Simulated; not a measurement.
Reactions of `F[SiH](F)[S][GeH3]`.

Program: an electronic-structure code. Geometries: PBE0-D4/def2-TZVP. ΔE: electronic, gas phase. CCSD(T)/CBS is the MP2 limit (def2-TZVPP, def2-QZVPP) plus CCSD(T) − MP2 in def2-TZVPP, frozen cores. This one scheme is used for every species, atoms too. Functionals use def2-TZVPP. No spin–orbit coupling; open shells (•) take unrestricted orbitals. Spin–orbit coupling would lower the free atoms: a little for F, S, Si; clearly for Ge. Bonds to Ge are less sure, by a few kJ/mol each and by 10 to 20 or more in all where they break to atoms, as the def2 sets lack core-valence functions. Scalar relativity is left out up to krypton. One conformer a species, not always the lowest.

| reaction | ωB97M-V (kJ/mol) | CCSD/CBS(def2) (kJ/mol) | HF/CBS(def2) (kJ/mol) | MP2/CBS(def2) (kJ/mol) | CCSD(T)/CBS(def2) (kJ/mol) |
| --- | --- | --- | --- | --- | --- |
| `F[SiH](F)[S][GeH3]` + `N[SiH2][SiH3]` → `[SiH3][SiH2][NH][GeH3]` + `F[SiH](F)S` | 46 | 43 | 39 | 46 | 43 |
| `F[SiH](F)[S][GeH3]` + `N[SiH](O)O` → `O[SiH](O)N[SiH](F)F` + `[SH][GeH3]` | -14 | -16 | -28 | -9 | -13 |
| `F[SiH](F)[S][GeH3]` → 2 F• + Ge• + 4 H• + S• + Si• | 3026 | 3004 | 2243 | 3108 | 3048 |
| `F[SiH](F)[S][GeH3]` + `CCN` → `C[SiH](F)F` + `NC[S][GeH3]` | 59 | 61 | 67 | 61 | 60 |
| `F[SiH](F)[S][GeH3]` + `OC(F)(F)F` → `FC(F)(F)[O][GeH3]` + `F[SiH](F)S` | 19 | 20 | 8 | 25 | 21 |
| `F[SiH](F)[S][GeH3]` + H₂S → `[SH][GeH3]` + `F[SiH](F)S` | 11 | 11 | 5 | 14 | 12 |
| `F[SiH](F)[S][GeH3]` + `[SiH3]S` → `F[SiH](F)S[SiH3]` + `[SH][GeH3]` | 3 | 3 | 2 | 4 | 3 |
| `F[SiH](F)[S][GeH3]` + `C=C[SiH3]` → `F[SiH](F)/C=C\[SiH3]` + `[SH][GeH3]` | 72 | 73 | 73 | 79 | 73 |
| `F[SiH](F)[S][GeH3]` + H–F → `F[SiH](F)F` + `[SH][GeH3]` | -86 | -89 | -118 | -79 | -84 |
| `F[SiH](F)[S][GeH3]` → `[GeH3]`• + `F[SiH](F)[S]`• | 351 | 349 | 237 | 380 | 360 |

Largest T1 diagnostic: 0.013, for `F[SiH](F)[S]`•.

Wall-clock times of runs on species here (2 to 13 atoms): PBE0-D4/def2-TZVPP single point (21 runs), 0.15 to 11 s each on 2 to 4 threads, plus one NVIDIA H100 GPU for 2 of the runs; PBE0-D4/def2-TZVP vibrational analysis (16 runs), 1.2 s to 3.1 min each on 2 to 4 threads. They ran on various AMD EPYC, Arm Neoverse and Intel Xeon processors (where recorded). Some hosts and some GPUs were shared with other jobs. The program was a development build.
